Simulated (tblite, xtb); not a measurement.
Al₂Br₆, singlet, at a GFN2-xTB geometry (such geometries of metal compounds can be far from the true shape). Base run: xtb 6.7.1 with GFN1-xTB.

The xtb input:
```
$ xtb mol.xyz --gfn 1 --json

# file mol.xyz
8

Al     1.76634901    -0.01574211    -0.03442948
Al    -1.73190687    -0.00335535    -0.00237179
Br     0.02320804     1.74316267    -0.03587560
Br     2.71911860     0.00299262     1.99039417
Br     2.66412373    -0.04103957    -2.08418245
Br     0.01112647    -1.76187084     0.01362717
Br    -2.64733679     0.03533373     2.03921336
Br    -2.66715611    -0.03558761    -2.03533780
```

Programs used: tblite, xtb; a row that names a program was run with it.

The base run was repeated with changes; each row names its change, and settings that it needs were set with it.

```tsv
change	ΔE vs base (kJ/mol)	HOMO-LUMO gap (eV)	G_solv (kcal/mol)	SCF cycles
base	0.00	4.43	-	10
program = tblite; method = gfn1; option = (--etemp, 2000)	-0.05	-	-	-
program = tblite; method = gfn1	-0.05	-	-	-
alpb = thf	-57.4	4.43	-13.71	9
program = tblite; method = gfn1; option = (--efield, 0,0,0.1)	-1.62	-	-	-
etemp = 3000	-0.06	4.43	-	10
etemp = 1000	0.00	4.43	-	10
gbsa = chcl3	-56.0	4.43	-13.40	9
program = tblite; method = gfn1; option = --spin-polarized	-0.05	-	-	-
etemp = 10000	?	?	-	10
acc = 30	0.00	4.43	-	7
```

Question: What belongs in the gaps?

Answer: 
- etemp = 10000, ΔE vs base (kJ/mol): -107.8
- etemp = 10000, HOMO-LUMO gap (eV): 4.47

ALPB and GBSA are two models with their own fitted parameters for each solvent, which aren't always the measured dielectric constant.
